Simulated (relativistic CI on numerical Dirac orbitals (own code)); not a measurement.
## One change at a time: Th LI

Base calculation: Dirac-Coulomb-Breit CI, orbitals from a KLI potential per configuration, a model potential for QED, unscaled Slater integrals.

Configurations in the expansion (outside the closed core [Ar] 3d10): 4s2 4p6 4d4, 4s2 4p6 4d3 4f, 4s2 4p5 4d5, 4s 4p6 4d5, 4s 4p6 4d4 4f, 4s2 4p6 4d3 5s, 4s2 4p6 4d3 5d, 4s2 4p6 4d3 5g, 4p6 4d6, 4p5 4d7, 4s2 4p6 4d2 5s2, 4s2 4p6 4d 4f 5s2, 4s 4p6 4d2 4f 5s2, 4s2 4p6 4d 5s2 5d. Double excitations out of closed p, d and f shells are left out; levels of such configurations are missing from the list, as are those of other unlisted configurations, and high levels can miss mixing partners.

Variants: (1) P86 correlation estimate; (2) Breit term removed; (3) only the first configuration. Shifts of the energy above 4s2 4p6 4d4 3P_0, in cm⁻¹, for the lowest level and the first level of each name with at least 55 % of one term (blank where a level changes its place among those of its configuration and J or its character, or is not in the variant):

```csv
Level,Base,Δ(1),Δ(2),Δ(3)
4s2 4p6 4d4 3P_0,0,0,0,0
4s2 4p6 4d4 5D_1,376578,-1,+7685,-996
4s2 4p6 4d4 5D_0,791430,0,+14926,-2
4s2 4p6 4d4 3H_5,833547,0,+18665,-1099
4s2 4p6 4d4 1I_6,849416,0,+20323,-1510
4s2 4p6 4d4 3G_5,1259301,0,+26194,-438
4s2 4p6 4d4 3H_6,1263924,0,+27442,-1526
4s2 4p6 4d4 3P_1,1363984,+2,+22404,+2079
4s2 4p6 4d4 1G_4,1370204,+2,+24742,+666
```

At this charge energies of transitions that change n are usually good to better than 1 %, and those within a shell (Δn = 0) to a few per cent.

Ionisation energy from the two ground configurations alone: base 2863.91 eV; P86 correlation estimate 2866.05 eV; Breit term removed 2866.53 eV. The NIST ASD value (theoretical) is 2864 eV.

LS names give the leading component of a level, which can be under half, so a name can repeat, a term be missing and a line seem to break the LS rules.

Timing: 4 timed runs behind this took 0.11 to 2.3 s of wall time each, on one thread of Intel Xeon Platinum 8259CL (Skylake/Cascade Lake). The hosts were shared with other jobs, which can slow a run.
